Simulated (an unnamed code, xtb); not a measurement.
One start, two levels: TiCl2(OSiH3) (intended: SMILES [SiH3][O][Ti]([Cl])[Cl]), flat 2D drawing taken as the geometry.

```xyz
8

Ti    -0.1964     1.3399    -1.1850
Cl    -1.1927     2.7047    -2.0351
Cl     1.5990     1.0249    -1.6904
O     -0.9954     0.2902     0.1705
Si     0.0008    -1.0746     1.0206
H      0.7768    -2.1376     1.6827
H     -1.1620    -1.4040     1.8546
H      1.1700    -0.7435     0.1820
```
Charge 0, spin multiplicity 2.

With GFN2-xTB in xtb 6.7.1 the first stationary point (minimum) lies 76.4 kcal/mol below the start; it rearranges (formed Ti1–Si5); point group Cs.

Question: What does PBE0/def2-TZVP, unrestricted (unnamed code) give from the same start?

Answer: A different structure: the first stationary point (saddle of order 2, 1101i, 90i cm⁻¹; C2v, probably held by the symmetry of the start) lies 74.2 kcal/mol below the start; after following the imaginary mode down by a further 67.2 kcal/mol, the intended bonds are there; point group Cs.
Bond lengths (Å): Ti1–Cl2 2.211, Ti1–Cl3 2.211, Ti1–O4 1.777, O4–Si5 1.652, Si5–H6 1.484, Si5–H7 1.483, Si5–H8 1.483; angles (°): Cl2–Ti1–Cl3 121.5, Cl2–Ti1–O4 119.2, Cl3–Ti1–O4 119.2, Ti1–O4–Si5 179.9, O4–Si5–H6 108.8, O4–Si5–H7 109.0, O4–Si5–H8 109.0, H6–Si5–H7 110.0, H6–Si5–H8 110.0, H7–Si5–H8 110.0. The multiplicity was held at 2; other spin states were not compared, and one may lie lower.
GFN2-xTB: The run left the plane of its flat start without a push: numerical noise or an electronic solution of lower symmetry broke it.
GFN2-xTB: This xTB method has no spin polarisation; the multiplicity only sets the occupations.
PBE0: <S²> = 0.75. Bonds are judged by distance (1.2 times the sum of covalent radii, 1.32 for bridging hydrogen, 1.5 where pieces are held stiffly; atoms across a flat four-ring of two O, N, S or halogen bridges, and doubly bridged s-block atoms, are not joined).
